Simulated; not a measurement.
Consider the substitution at a C–S bond: `[SiH3]CSSS` + `[OH][SbH2]` → `[SiH3]C[O][SbH2]` + `SSS`.

Calculated with an electronic-structure code (gas phase, PBE0-D4/def2-TZVP geometries, no zero-point term in ΔE). CCSD(T)/CBS is the MP2 limit (def2-TZVPP, def2-QZVPP) plus CCSD(T) − MP2 in def2-TZVPP, frozen cores. DFT in def2-TZVPP. Elements past krypton have def2 core potentials. For Sb outer-core shells are correlated without core-valence functions, which leaves a few kJ/mol of doubt a bond. Each species was taken in one conformer, which may not be the lowest.

| level | ΔE (kcal/mol) |
| --- | --- |
| ωB97X-V | 16.4 |
| HF/CBS(def2) | 14.3 |

(1) What does CCSD(T)/CBS give? (Best estimate.)

Largest T1 diagnostic among the species: 0.014.

## Answers

(1) Computed: +18.0 kcal/mol. The listed levels differ from it by -1.6, -3.7 kcal/mol.

In def2-TZVPP, CCSD(T) changes the Hartree–Fock value by +2.7 kcal/mol (the triples alone add +0.6 kcal/mol) and MP2 changes it by +5.0 kcal/mol. The D4 term adds +0.9 kcal/mol with B3LYP and +0.6 kcal/mol with PBE0; it sums over pairs of atoms, weighted by their polarisabilities, and B3LYP, whose exchange is more repulsive, gets the larger term.

B3LYP here is the variant with VWN-RPA as its local correlation; programs differ in this.

CCSD(T)/CBS has its own doubt, a few kJ/mol and more with outer-core shells, so smaller differences from it don't rank the levels.

Wall-clock times of runs on species here (5 to 11 atoms): PBE0-D4/def2-TZVPP single point (4 runs), 1.1 to 5.5 s each; MP2/def2-QZVPP single point (4 runs), 4.6 to 42 s each; PBE0-D4/def2-TZVP vibrational analysis (3 runs), 27 s to 2.3 min each; CCSD(T)/def2-TZVPP single point (4 runs), 12 s to 4.4 min each. They ran on 2 to 4 threads of Arm Neoverse V1 or Arm Neoverse V2 (where recorded). Some hosts were shared, and the program was a development build.
